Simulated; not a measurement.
Program: an electronic-structure code. Geometries: PBE0-D4/def2-TZVP. ΔE: electronic, gas phase. CCSD(T)/CBS adds triple-zeta CCSD(T) − MP2 to the extrapolated MP2 energy (def2 sets, frozen cores). Functionals use def2-TZVPP. For Ge outer-core shells are correlated without core-valence functions, which leaves a few kJ/mol of doubt a bond. Scalar relativity is left out up to krypton. One conformer a species, not always the lowest.

Consider the redistribution: `[OH][GeH]([OH])[SiH3]` + `C=C(F)BCl` → `[OH][GeH]([F])[SiH3]` + `C=C(O)BCl`.

`[OH][GeH]([OH])[SiH3]`:

```xyz
10

O    -0.583    1.987    0.538
Ge   -0.907    0.305    0.043
O    -1.425   -0.664    1.447
Si    1.066   -0.654   -0.920
H     0.245    2.095    1.009
H    -2.159    0.404   -0.832
H    -0.704   -0.914    2.028
H     1.520    0.149   -2.083
H     0.809   -2.054   -1.346
H     2.137   -0.654    0.116
```

`C=C(F)BCl`:

```xyz
8

C     0.022    0.539   -1.205
C     0.417    0.238    0.032
F     1.578    0.742    0.484
B    -0.409   -0.668    0.964
Cl    0.139   -1.038    2.568
H     0.607    1.178   -1.857
H    -0.912    0.135   -1.570
H    -1.441   -1.126    0.585
```

`[OH][GeH]([F])[SiH3]`:

Z-matrix (Å, degrees):
```
Ge
F 1 1.749
Si 1 2.381 2 108.2
O 1 1.770 2 106.7 3 114.7
H 1 1.543 2 103.8 3 -128.8
H 3 1.484 1 108.8 2 179.6
H 3 1.483 1 108.8 2 59.2
H 3 1.484 1 108.6 2 -61.1
H 4 0.960 1 113.4 2 67.5
```

`C=C(O)BCl`:

```xyz
9

C     0.733    0.048   -1.031
C     0.008   -0.257    0.055
O    -0.118   -1.510    0.556
B    -0.732    0.885    0.787
Cl   -1.688    0.582    2.206
H     0.782    1.073   -1.369
H     1.284   -0.696   -1.602
H     0.386   -2.127    0.016
H    -0.655    2.003    0.383
```

(1) Is it downhill or uphill in electronic energy at CCSD(T)/CBS, and by how much? (Estimate.)

(2) What do these levels give: PBE0-D4, CAM-B3LYP-D4, PBE0, CCSD(T)/def2-SVP, MP2/def2-QZVPP, CCSD/CBS(def2)? (An estimate is asked.)

Largest T1 diagnostic among the species: 0.013.

Answers

(1) The calculation gave: Downhill: ΔE = -12.1 kcal/mol.

(2) The program gave: PBE0-D4 -12.3, CAM-B3LYP-D4 -12.4, PBE0 -12.3, CCSD(T)/def2-SVP -13.7, MP2/def2-QZVPP -13.0, CCSD/CBS(def2) -12.2 kcal/mol.

From BLYP to BHLYP (50 % exact exchange), in def2-TZVPP and without D4, ΔE moves by −0.7 kcal/mol. At CCSD(T), def2-SVP lies −1.6 kcal/mol from the extrapolated value and def2-TZVPP +0.3 kcal/mol.

Wall times of runs on species here (8 to 10 atoms): PBE0-D4/def2-TZVPP single point (4 runs), 1.4 to 2.7 s each; CAM-B3LYP-D4/def2-TZVPP single point (4 runs), 1.6 to 2.9 s each; CCSD(T)/def2-SVP single point (4 runs), 1.9 to 5.5 s each; MP2/def2-QZVPP single point (4 runs), 9 to 17 s each; CCSD(T)/def2-TZVPP single point (4 runs), 32 s to 2.1 min each; PBE0-D4/def2-TZVP vibrational analysis (4 runs), 55 to 97 s each. They ran on 2 to 4 threads of various AMD EPYC, Arm Neoverse and Intel Xeon processors. The hosts were shared with other jobs. The program was a development build.
